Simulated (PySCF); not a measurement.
## ²⁹Si chemical shifts

Level of theory: geometry from GFN2-xTB, σ from GIAO-PBE0/pcSseg-1, in PySCF 2.14 (non-relativistic Hamiltonian, rapidly exchanging positions averaged, no solvent model, one computed conformer).

Shieldings were converted by a linear fit to measured shifts: ²⁹Si (scatter 8.9 ppm rms, 25.8 ppm with the 6 outliers that the fit left out vs TMS, solution or neat liquid). A few per cent of atoms miss by over 2 rms, more outside the fitted compound classes.

Give the ²⁹Si shifts of `OCC[C@H]([SiH3])[SiH2]C(F)(F)F`, `CO[Si@@H]([C@H](C)[SiH3])C(F)(F)F`, `C[Si@H]([SiH2][SiH3])[SiH2]O[SiH3]`, `CO[Si@@H]([C@@H](C)[SiH3])C(F)(F)F`, `C=C[P@@](C)(CC)=N[SiH3]`, `CS[Si@@H](C)O[SiH2]O`, `CC1=C[P@@H](=O)C([SiH3])=C1`, `CP([SiH3])c1ccco1`.

## Answers


```json
{"compound": "[OH:1][CH2:2][CH2:3][C@H:4]([SiH3:5])[SiH2:6][C:7]([F:8])([F:9])[F:10]", "environment": "Si6: silicon bonded to 2 C, 2 H", "δ (ppm)": "-47.3"}
{"compound": "[OH:1][CH2:2][CH2:3][C@H:4]([SiH3:5])[SiH2:6][C:7]([F:8])([F:9])[F:10]", "environment": "Si5: silicon bonded to C, 3 H", "δ (ppm)": "-63.7"}
{"compound": "[CH3:1][O:2][Si@@H:3]([C@H:4]([CH3:5])[SiH3:6])[C:7]([F:8])([F:9])[F:10]", "environment": "Si3: silicon bonded to 2 C, O, H", "δ (ppm)": "-17.8"}
{"compound": "[CH3:1][O:2][Si@@H:3]([C@H:4]([CH3:5])[SiH3:6])[C:7]([F:8])([F:9])[F:10]", "environment": "Si6: silicon bonded to C, 3 H", "δ (ppm)": "-61.9"}
{"compound": "[CH3:1][Si@H:2]([SiH2:3][SiH3:4])[SiH2:5][O:6][SiH3:7]", "environment": "Si5: silicon bonded to O, Si, 2 H", "δ (ppm)": "-26.1"}
{"compound": "[CH3:1][Si@H:2]([SiH2:3][SiH3:4])[SiH2:5][O:6][SiH3:7]", "environment": "Si7: silicon bonded to O, 3 H", "δ (ppm)": "-40.7"}
{"compound": "[CH3:1][Si@H:2]([SiH2:3][SiH3:4])[SiH2:5][O:6][SiH3:7]", "environment": "Si2: silicon bonded to C, 2 Si, H", "δ (ppm)": "-72.1"}
{"compound": "[CH3:1][Si@H:2]([SiH2:3][SiH3:4])[SiH2:5][O:6][SiH3:7]", "environment": "Si4: silicon bonded to Si, 3 H", "δ (ppm)": "-100.2"}
{"compound": "[CH3:1][Si@H:2]([SiH2:3][SiH3:4])[SiH2:5][O:6][SiH3:7]", "environment": "Si3: silicon bonded to 2 Si, 2 H", "δ (ppm)": "-107.4"}
{"compound": "[CH3:1][O:2][Si@@H:3]([C@@H:4]([CH3:5])[SiH3:6])[C:7]([F:8])([F:9])[F:10]", "environment": "Si3: silicon bonded to 2 C, O, H", "δ (ppm)": "-19.6"}
{"compound": "[CH3:1][O:2][Si@@H:3]([C@@H:4]([CH3:5])[SiH3:6])[C:7]([F:8])([F:9])[F:10]", "environment": "Si6: silicon bonded to C, 3 H", "δ (ppm)": "-60.9"}
{"compound": "C=C[P@@](C)(CC)=N[SiH3]", "environment": "silicon bonded to N, 3 H", "δ (ppm)": "-65.5"}
{"compound": "[CH3:1][S:2][Si@@H:3]([CH3:4])[O:5][SiH2:6][OH:7]", "environment": "Si3: silicon bonded to C, O, S, H", "δ (ppm)": "-8.2"}
{"compound": "[CH3:1][S:2][Si@@H:3]([CH3:4])[O:5][SiH2:6][OH:7]", "environment": "Si6: silicon bonded to 2 O, 2 H", "δ (ppm)": "-38.5"}
{"compound": "CC1=C[P@@H](=O)C([SiH3])=C1", "environment": "silicon bonded to C, 3 H", "δ (ppm)": "-73.6"}
{"compound": "CP([SiH3])c1ccco1", "environment": "silicon bonded to P, 3 H", "δ (ppm)": "-65.9"}
```

Time and hardware: 8 timed runs behind this (PBE0/pcSseg-1 NMR shielding; inputs of 17 to 22 atoms) took 26 s to 4.3 min of wall time each (median 98 s), on one thread of various AMD EPYC, Arm Neoverse and Intel Xeon processors (where recorded). Some hosts were shared with other jobs.
